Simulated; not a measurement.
One change: `C#C[SiH2]CC` becomes `C#C[SiH2][GeH3]`.

PBE0-D4/def2-TZVP geometries, multiplicity 1. Each molecule was computed in one conformer, which needn't be the lowest.

Scalar relativity is left out up to krypton.

| property | `C#C[SiH2]CC` |
| --- | --- |
| LUMO energy (ωB97M-V/def2-TZVPP) / eV | 1.85 |
| HOMO–LUMO gap (ωB97M-V/def2-TZVPP) / eV | 12.10 |
| size of the dipole moment (B3LYP/def2-TZVPP) / D | 0.85 |
| HOMO energy (ωB97M-V/def2-TZVPP) / eV | -10.25 |
| HOMO energy (PBE0/def2-TZVPP) / eV | -8.02 |
| HOMO–LUMO gap (PBE0/def2-TZVPP) / eV | 8.00 |

Q: What does the change do to each property? (An estimate is asked.)

A: The calculation gave: 
```
                                        property  `C#C[SiH2][GeH3]`  shift
           LUMO energy (ωB97M-V/def2-TZVPP) / eV               1.56  -0.29
         HOMO–LUMO gap (ωB97M-V/def2-TZVPP) / eV              11.45  -0.65
size of the dipole moment (B3LYP/def2-TZVPP) / D               0.42  -0.43
           HOMO energy (ωB97M-V/def2-TZVPP) / eV              -9.89   0.36
              HOMO energy (PBE0/def2-TZVPP) / eV              -7.83   0.19
            HOMO–LUMO gap (PBE0/def2-TZVPP) / eV               7.50  -0.50
```

With PBE0 the HOMO rises by 0.19 eV and the LUMO falls by 0.31 eV, so the gap narrows by about 0.50 eV. PBE moves the HOMO by 0.09 eV and ωB97M-V by 0.36 eV. Dipoles are sizes alone; their direction can turn.

B3LYP here is the variant with VWN-RPA as its local correlation; programs differ in this.

Positive LUMOs are unbound, so they and the gaps depend on the basis.

Wall-clock times of runs on species here (10 to 13 atoms): PBE0-D4/def2-TZVPP single point (2 runs), 3.1 to 4.7 s each; B97M-V/def2-TZVPP single point, 7.5 s; wB97M-V/def2-TZVPP single point (2 runs), 13 to 18 s each; PBE0-D4/def2-TZVP relaxation (2 runs), 23 to 28 s each; PBE0-D4/def2-TZVP vibrational analysis, 2 min. They ran on 4 threads of Arm Neoverse N1 or Arm Neoverse V2 (where recorded). Some hosts were shared with other jobs. The program was a development build.
